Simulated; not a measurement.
Coulomb parameter of the 5f shell of the einsteinium ion Es3+ in the model configuration [Rn] 5f8.5 7s1.5, as a second difference U = [E(n + 0.25) + E(n - 0.25) - 2 E(n)] / (0.25)^2 with all orbitals relaxed. "Bare": the charge of the atom changes with n. "Screened": the 7s shell takes up the change at fixed total charge, which measures U(5f,5f) + U(7s,7s) - 2 U(5f,7s). Calculated with a radial shooting solver on a logarithmic mesh with Libxc functionals: scalar-relativistic Kohn-Sham, PBEsol, spin-unpolarised, spherical densities, point nucleus.

[
 {"case": "start", "configuration": "[Rn] 5f8.5 7s1.5", "E - E(n) (eV)": "0.000"},
 {"case": "bare +0.25", "configuration": "[Rn] 5f8.75 7s1.5", "E - E(n) (eV)": "-10.529"},
 {"case": "bare -0.25", "configuration": "[Rn] 5f8.25 7s1.5", "E - E(n) (eV)": "11.562"},
 {"case": "screened +0.25", "configuration": "[Rn] 5f8.75 7s1.25", "E - E(n) (eV)": "-4.060"},
 {"case": "screened -0.25", "configuration": "[Rn] 5f8.25 7s1.75", "E - E(n) (eV)": "4.374"}
]

U(bare) = 16.528 eV, U(screened by 7s) = 5.031 eV, against the Slater integral F0(5f,5f) = 23.736 eV with frozen orbitals.

Run times: 5 timed runs behind this needed 0.2 to 0.21 s of wall time each (median 0.2 s), on one thread (processor not recorded).
